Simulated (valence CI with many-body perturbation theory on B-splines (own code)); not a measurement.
Db72+: calculated level list

Calculated by relativistic CI+MBPT: five valence electrons over a frozen Dirac-Fock core [Ar] 3d10, radial functions for each j: 11 s, 11 p, 10 d, 8 f, 5 g, 2 h, with the one-electron correlation potential Σ1 (screened to all orders), the two-electron term Σ2, the three-electron term Σ3, Breit, model QED; selected single and double excitations, second order for the rest, scaled by the run's own slope (own B-spline code, finite nucleus).

The last digits are not significant, and no measured levels were compared; by estimate large intervals hold to a few tenths of a per cent, small ones and those within an open d or f shell to about a per cent. Among the levels kept, up to 2200 cm⁻¹ of a level comes from second order outside the variational space, and about a tenth of that is noise between levels of different J, which matters for small intervals.

Levels 1 to 45 of 189, with energies above the lowest level, (4s^2 4p1/2^2 4p3/2) J=3/2. "Leading %" is the weight of the configuration and term that name the level; weights of strongly mixed levels are sums over their largest components and can fall short. In the jj column 3d3/2^4 stands for four electrons in 3d with j = 3/2. Lifetimes count E1, E2, E3, M1 and M2 decay at the calculated energies, and are blank where another channel may lead or the interval is too uncertain; long ones can be off by a factor of two.

```
No.  Configuration  Term    J  E (eV)  Leading %  Lifetime     Second component      g                      Leading jj
  1        4s2 4p3   2P°  3/2     0.0         49               28 % 4s2 4p3 2D°  1.329      4s^2 4p1/2^2 4p3/2 (100 %)
  2     4s2 4p2 4d    2D  3/2   270.6         43   15.3 ps   32 % 4s2 4p2 4d 4F  0.783      4s^2 4p1/2^2 4d3/2 (100 %)
  3     4s2 4p2 4d    2D  5/2   406.7         36    685 fs   19 % 4s2 4p2 4d 4D  1.191      4s^2 4p1/2^2 4d5/2 (100 %)
  4        4s2 4p3   4S°  3/2   638.8         55    426 ps     44 % 4s2 4p3 2D°  1.456      4s^2 4p1/2 4p3/2^2 (100 %)
  5        4s2 4p3   2D°  5/2   646.6         99    297 ps                       1.184       4s^2 4p1/2 4p3/2^2 (99 %)
  6        4s2 4p3   2P°  1/2   658.5        100    648 ps                       0.647      4s^2 4p1/2 4p3/2^2 (100 %)
  7     4s2 4p2 4f   2F°  5/2   698.2         41    850 fs  29 % 4s2 4p2 4f 4G°  0.847       4s^2 4p1/2^2 4f5/2 (99 %)
  8     4s2 4p2 4f   2F°  7/2   740.8         37   1.69 ps  17 % 4s2 4p2 4f 4F°  1.133      4s^2 4p1/2^2 4f7/2 (100 %)
  9         4s 4p4    4P  5/2   830.3         67    382 fs       30 % 4s 4p4 2D  1.457       4s 4p1/2^2 4p3/2^2 (97 %)
 10         4s 4p4    2S  1/2   855.5         62    154 fs       23 % 4s 4p4 4P  2.009       4s 4p1/2^2 4p3/2^2 (94 %)
 11         4s 4p4    2P  3/2   857.2         47   83.7 fs       31 % 4s 4p4 2D  1.177       4s 4p1/2^2 4p3/2^2 (89 %)
 12     4s2 4p2 4d    4F  5/2   907.1         46   20.5 ps   44 % 4s2 4p2 4d 2F  0.958   4s^2 4p1/2 4p3/2 4d3/2 (99 %)
 13     4s2 4p2 4d    4F  3/2   908.8         40    844 fs   26 % 4s2 4p2 4d 4D  0.888   4s^2 4p1/2 4p3/2 4d3/2 (98 %)
 14     4s2 4p2 4d    4D  1/2   908.8         80   21.2 ps   13 % 4s2 4p2 4d 2P  0.191   4s^2 4p1/2 4p3/2 4d3/2 (99 %)
 15     4s2 4p2 4d    2G  7/2   916.2         56   80.1 ps   25 % 4s2 4p2 4d 2F  1.008   4s^2 4p1/2 4p3/2 4d3/2 (99 %)
 16     4s2 4p2 4d    2D  5/2   940.8         38   43.2 fs   24 % 4s2 4p2 4d 2F  1.138   4s^2 4p1/2 4p3/2 4d3/2 (98 %)
 17     4s2 4p2 4d    2D  3/2   945.0         36   29.2 fs   26 % 4s2 4p2 4d 2P  1.185   4s^2 4p1/2 4p3/2 4d3/2 (91 %)
 18     4s2 4p2 4d    2P  1/2   946.0         39   37.2 fs   32 % 4s2 4p2 4d 4P  1.672   4s^2 4p1/2 4p3/2 4d3/2 (95 %)
 19     4s2 4p2 4d    4D  7/2  1030.3         48    211 ps   36 % 4s2 4p2 4d 4F  1.304  4s^2 4p1/2 4p3/2 4d5/2 (100 %)
 20     4s2 4p2 4d    2G  9/2  1040.0         65   1.95 ns   35 % 4s2 4p2 4d 4F  1.176  4s^2 4p1/2 4p3/2 4d5/2 (100 %)
 21     4s2 4p2 4d    2P  3/2  1042.3         48    910 fs   23 % 4s2 4p2 4d 4P  1.320   4s^2 4p1/2 4p3/2 4d5/2 (99 %)
 22     4s2 4p2 4d    2F  5/2  1045.4         39    960 fs   26 % 4s2 4p2 4d 2D  1.104   4s^2 4p1/2 4p3/2 4d5/2 (99 %)
 23     4s2 4p2 4d    4P  5/2  1060.0         41    313 fs   37 % 4s2 4p2 4d 2D  1.294   4s^2 4p1/2 4p3/2 4d5/2 (98 %)
 24     4s2 4p2 4d    2F  7/2  1063.1         67    382 fs   17 % 4s2 4p2 4d 4F  1.134   4s^2 4p1/2 4p3/2 4d5/2 (99 %)
 25     4s2 4p2 4d    2D  3/2  1067.4         60    566 fs   23 % 4s2 4p2 4d 2P  0.936   4s^2 4p1/2 4p3/2 4d5/2 (99 %)
 26     4s2 4p2 4d    2P  1/2  1069.3         55    464 fs   38 % 4s2 4p2 4d 2S  1.216   4s^2 4p1/2 4p3/2 4d5/2 (98 %)
 27      4s 4p3 4d   4D°  5/2  1097.6         29   5.67 ps   16 % 4s 4p3 4d 6D°  1.238   4s 4p1/2^2 4p3/2 4d3/2 (98 %)
 28      4s 4p3 4d   4D°  3/2  1098.5         29   1.66 ps   20 % 4s 4p3 4d 6D°  1.242   4s 4p1/2^2 4p3/2 4d3/2 (98 %)
 29      4s 4p3 4d   4P°  1/2  1099.2         48   7.70 ps   24 % 4s 4p3 4d 6D°  2.280   4s 4p1/2^2 4p3/2 4d3/2 (99 %)
 30      4s 4p3 4d   2F°  7/2  1106.8         26   5.60 ps   22 % 4s 4p3 4d 4F°  1.214   4s 4p1/2^2 4p3/2 4d3/2 (98 %)
 31      4s 4p3 4d   2D°  3/2  1121.8         34    152 fs   14 % 4s 4p3 4d 4D°  1.005   4s 4p1/2^2 4p3/2 4d3/2 (93 %)
 32      4s 4p3 4d   2F°  5/2  1129.3         36   76.2 fs   20 % 4s 4p3 4d 4G°  0.924   4s 4p1/2^2 4p3/2 4d3/2 (95 %)
 33      4s 4p3 4d   4D°  1/2  1130.5         44   93.7 fs   30 % 4s 4p3 4d 2P°  0.541   4s 4p1/2^2 4p3/2 4d3/2 (95 %)
 34     4s2 4p 4d2   4G°  5/2  1184.3         48    107 fs  35 % 4s2 4p 4d2 2F°  0.758       4s^2 4p1/2 4d3/2^2 (95 %)
 35     4s2 4p 4d2   2P°  1/2  1214.9         47   44.6 fs  35 % 4s2 4p 4d2 4D°  0.642       4s^2 4p1/2 4d3/2^2 (95 %)
 36      4s 4p3 4d   4F°  9/2  1218.5         51   13.3 ps   25 % 4s 4p3 4d 6D°  1.329   4s 4p1/2^2 4p3/2 4d5/2 (98 %)
 37     4s2 4p 4d2   2D°  3/2  1222.2         40   24.1 fs  30 % 4s2 4p 4d2 4F°  0.806       4s^2 4p1/2 4d3/2^2 (93 %)
 38      4s 4p3 4d   2D°  5/2  1234.5         29    352 fs   22 % 4s 4p3 4d 4D°  1.362   4s 4p1/2^2 4p3/2 4d5/2 (98 %)
 39      4s 4p3 4d   4D°  7/2  1242.1         32    468 fs   22 % 4s 4p3 4d 2F°  1.257   4s 4p1/2^2 4p3/2 4d5/2 (96 %)
 40      4s 4p3 4d   2D°  3/2  1244.8         37    324 fs   17 % 4s 4p3 4d 4D°  1.110   4s 4p1/2^2 4p3/2 4d5/2 (95 %)
 41      4s 4p3 4d   4D°  7/2  1252.6         32    109 fs   28 % 4s 4p3 4d 2F°  1.207   4s 4p1/2^2 4p3/2 4d5/2 (93 %)
 42      4s 4p3 4d   2P°  1/2  1261.8         49    537 fs   29 % 4s 4p3 4d 4D°  0.722   4s 4p1/2^2 4p3/2 4d5/2 (98 %)
 43      4s 4p3 4d   2P°  3/2  1265.3         31    110 fs   13 % 4s 4p3 4d 2D°  1.328   4s 4p1/2^2 4p3/2 4d5/2 (93 %)
 44      4s 4p3 4d   2D°  5/2  1269.3         35    108 fs   22 % 4s 4p3 4d 2F°  1.104   4s 4p1/2^2 4p3/2 4d5/2 (93 %)
 45        4s2 4p3   2P°  3/2  1297.9         49   41.8 ps     27 % 4s2 4p3 2D°  1.308             4s^2 4p3/2^3 (96 %)
```

The ionisation energy to 4s2 4p2 3P_0 of the next ion comes out as 5536.3 eV (NIST: 5530 ± 70 eV (theoretical)). All 189 levels together are meant to be complete up to 1824.8 eV.

Run time: the run behind this needed 5.2 min on one thread of Intel Xeon Platinum 8488C (Sapphire Rapids). The host was shared, so the time is rough.
